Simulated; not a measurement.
A structure relaxed at r2SCAN-D4/def2-SVP, charge 0, singlet:

```xyz
10

In   -0.254    2.583   -0.471
C    -0.022    0.233   -0.040
N     0.089   -0.911    0.166
C     0.226   -2.293    0.418
H     0.731   -2.445    1.383
H     0.821   -2.758   -0.381
H    -0.768   -2.763    0.450
H    -1.070    2.430   -1.998
H     1.442    2.962   -0.468
H    -1.195    2.960    0.941
```

(1) Give its formula, name or SMILES and point group.

(2) Summarise the bond lengths by kind (pairs closer than 1.2 times the sum of covalent radii, bridged metal pairs left out).

Results:

(1) In(CNMe)H3 (C₂H₆InN). Point group C3v (tolerance 0.1 Å).

(2) 2 × C–N 1.17 to 1.41 Å; 1 × C–In 2.40 Å; 3 × H–In 1.74 Å; 3 × C–H 1.10 Å.

In the def2 sets In takes a core potential; there is no spin–orbit coupling.

Timing: the r2SCAN-D4/def2-SVP relaxation behind this (10 atoms in its input) took 9.5 s on 4 threads of Arm Neoverse V2. The host was shared, so the time is rough. The program was a development build.
